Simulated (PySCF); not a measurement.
## Static response to an electric field

C6H6O3.
SMILES with atom numbers: `[CH3:1][O:2][C:3](=[O:4])[c:5]1[cH:6][cH:7][cH:8][o:9]1` (hydrogens: H10, H11, H12 on C1; H13 on C6; H14 on C7; H15 on C8)

Structure used (GFN2-xTB), in Å, numbered top down from 1:
```
atom  x, y, z in Å
C1     2.974    0.018   -0.555
O2     1.565    0.136   -0.669
C3     0.860   -0.190    0.423
O4     1.353   -0.564    1.459
C5    -0.581   -0.037    0.210
C6    -1.619   -0.272    1.082
C7    -2.798    0.031    0.375
C8    -2.394    0.427   -0.868
O9    -1.066    0.388   -0.977
H10    3.252   -1.012   -0.321
H11    3.348    0.669    0.239
H12    3.381    0.315   -1.518
H13   -1.527   -0.616    2.091
H14   -3.804   -0.033    0.736
H15   -2.949    0.747   -1.729
```

Level: wB97X-D/def2-SVPD (PySCF), static field, nuclei fixed, core orbitals frozen in the response. The polarisability tensor in these axes (au):

```
x   111.93  -3.81   1.26
y    -3.81  54.72  -8.48
z     1.26  -8.48  76.74
```

Diagonalise the tensor; give its mean and Δα, where Δα² is half the sum of the squared differences of the eigenvalues.

Principal values 51.66, 79.45 and 112.28 au; mean 81.13 au = 12.02 Å³ = 13.38 × 10⁻⁴⁰ C²·m²/J; Δα = 52.56 au (65 % of the mean).

What is the dipole moment, and where does it point?

(-1.24, 0.53, -1.39) D, 1.94 D in size, pointing from the negative to the positive side. Measured along this direction, the outermost atoms are H10, H11 and O4 at the negative end and H15 at the positive end.

Along which axes do the principal values lie, and how far do the nuclei extend along each?

Largest value along (1.00, -0.07, 0.05), where the nuclei span 7.04 Å; middle along (-0.07, -0.31, 0.95), 4.07 Å; least along (0.05, 0.95, 0.32), 1.77 Å. The response follows the extents in order.

Molar refractivity from α?

Lorentz–Lorenz: R = (4π/3)N_A α = 2.5225 cm³/(mol·Å³) × 12.02 Å³ = 30.3 cm³/mol, in the limit of long wavelengths.

Find the Langevin capture rate constant for H3+ (3.023 u) meeting this molecule (126.032 u), k = 2.342 × 10⁻⁹ cm³/s × √(α in Å³ / reduced mass in u).

The reduced mass is 2.95 u, so k = 4.73 × 10⁻⁹ cm³/s. The formula leaves out the permanent dipole, which adds to the capture rate.

Refractivity n − 1 of an ideal gas of it at 350 K and 1 atm, from the electronic α?

N = p/kT = 2.0968 × 10¹⁹ cm⁻³, so n − 1 = 2π × N × 12.02 × 10⁻²⁴ cm³ = 1584 × 10⁻⁶ at long wavelengths, for an ideal gas.

How large is μ²/3kT at 298 K beside α?

In Gaussian units μ²/3kT = 30.53 Å³ against 12.02 Å³, a ratio of 2.54; the Debye molar polarisation (4π/3)N_A(α + μ²/3kT) is 107.3 cm³/mol, leaving out the vibrational part.

One conformer (not necessarily the lowest) at the GFN2-xTB geometry, without solvent, vibrations or thermal averaging.

Time and hardware: the TDDFT wB97X-D/def2-SVPD run behind this (15 atoms in its input) needed 38 s of wall time on one thread (processor not recorded).
